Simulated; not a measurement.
Steps of a relaxation of CH3Cl3SSn (`C[S][Sn]([Cl])([Cl])[Cl]`) with RKS PBE-D4/def2-SVP.

```sh
$ dft run in.yaml --threads 4 --pin off --events-out ev --progress --plain --max-ram 11315MiB
```

```yaml
crystal:
  periodic: [false, false, false]
  atoms:
    - {symbol: C, position_ang: [0.102200, -1.497800, 0.794400]}
    - {symbol: S, position_ang: [1.383100, -0.721800, -0.211100]}
    - {symbol: Sn, position_ang: [0.065000, 1.256400, -0.771700]}
    - {symbol: Cl, position_ang: [-1.781700, 0.636700, -1.916800]}
    - {symbol: Cl, position_ang: [1.390300, 2.671000, -2.137100]}
    - {symbol: Cl, position_ang: [-0.490900, 2.403000, 1.220300]}
    - {symbol: H, position_ang: [-0.172700, -0.782300, 1.635300]}
    - {symbol: H, position_ang: [-0.805500, -1.599000, 0.144500]}
    - {symbol: H, position_ang: [0.398800, -2.412600, 1.224900]}
basis:
  gaussian: {orbitals: def2-SVP}
hamiltonian: {xc: pbe, dispersion: d4}
relax: {f_tol: 0.03, max_steps: 200}
```

Positions (Å) and forces (eV/Å) along the path, 6 of 6 steps:

```xyz
9
step=1 energy=-55287.4923 eV
C     0.102   -1.498    0.794   -2.044    2.717   -0.103
S     1.383   -0.722   -0.211    0.642    0.361   -0.415
Sn    0.065    1.256   -0.772    1.963    0.305    0.661
Cl   -1.782    0.637   -1.917   -1.416   -0.367   -0.734
Cl    1.390    2.671   -2.137   -0.189   -0.118    0.155
Cl   -0.491    2.403    1.220   -0.111   -0.029   -0.079
H    -0.173   -0.782    1.635    0.163   -0.691   -0.456
H    -0.805   -1.599    0.144    0.233   -0.422    0.455
H     0.399   -2.413    1.225    0.759   -1.756    0.515
9
step=2 energy=-55287.7244 eV
C     0.076   -1.511    0.822   -1.043    0.606    0.226
S     1.343   -0.688   -0.202    0.424   -0.182   -0.088
Sn    0.157    1.308   -0.816   -0.283   -0.072    0.072
Cl   -1.844    0.721   -1.942    0.083    0.063    0.040
Cl    1.432    2.740   -2.167    0.028   -0.009   -0.009
Cl   -0.507    2.446    1.145   -0.014    0.032   -0.024
H    -0.218   -0.878    1.699    0.178   -0.197   -0.301
H    -0.848   -1.735    0.232    0.363   -0.015    0.141
H     0.497   -2.448    1.211    0.263   -0.228   -0.056
9
step=3 energy=-55287.7350 eV
C     0.066   -1.451    0.796   -0.091   -0.374    0.234
S     1.419   -0.729   -0.213   -0.175    0.194   -0.036
Sn    0.150    1.242   -0.772   -0.076    0.044   -0.151
Cl   -1.867    0.699   -1.903    0.173    0.006    0.100
Cl    1.427    2.669   -2.123    0.033    0.073   -0.055
Cl   -0.541    2.413    1.162    0.026   -0.048   -0.008
H    -0.208   -0.807    1.657    0.075   -0.007   -0.071
H    -0.838   -1.678    0.192    0.133    0.032    0.003
H     0.480   -2.404    1.187   -0.099    0.079   -0.015
9
step=4 energy=-55287.7516 eV
C     0.062   -1.482    0.815   -0.120   -0.037    0.091
S     1.381   -0.709   -0.208   -0.013    0.018   -0.002
Sn    0.151    1.278   -0.796   -0.021   -0.015   -0.010
Cl   -1.849    0.716   -1.921    0.022    0.006    0.010
Cl    1.430    2.708   -2.150    0.006    0.004   -0.004
Cl   -0.527    2.434    1.149    0.003    0.000    0.000
H    -0.211   -0.848    1.683    0.047   -0.004   -0.046
H    -0.841   -1.712    0.216    0.061    0.008   -0.008
H     0.492   -2.431    1.193    0.016    0.020   -0.031
9
step=5 energy=-55287.7522 eV
C     0.060   -1.484    0.819   -0.043   -0.021    0.038
S     1.376   -0.707   -0.206    0.011    0.004   -0.005
Sn    0.150    1.280   -0.797   -0.007   -0.005   -0.002
Cl   -1.848    0.717   -1.924    0.002    0.003    0.000
Cl    1.431    2.709   -2.151    0.002   -0.002    0.001
Cl   -0.527    2.436    1.148   -0.001    0.004    0.001
H    -0.207   -0.851    1.687    0.015    0.002   -0.011
H    -0.841   -1.713    0.218    0.015    0.002   -0.006
H     0.495   -2.433    1.190    0.006    0.013   -0.016
9
step=6 energy=-55287.7523 eV
C     0.059   -1.487    0.822    0.014   -0.009    0.007
S     1.373   -0.706   -0.205   -0.005    0.003   -0.002
Sn    0.146    1.280   -0.797    0.007    0.004   -0.003
Cl   -1.848    0.721   -1.932   -0.006   -0.001    0.001
Cl    1.433    2.706   -2.148    0.003   -0.002   -0.002
Cl   -0.531    2.444    1.143   -0.005    0.000    0.004
H    -0.199   -0.857    1.695   -0.002    0.002   -0.001
H    -0.844   -1.711    0.223    0.000    0.002   -0.004
H     0.498   -2.437    1.181   -0.006    0.001    0.001
```

Run time 13 s (4 threads of an Arm Neoverse V2 on a shared host); peak host memory 0.2 GiB.
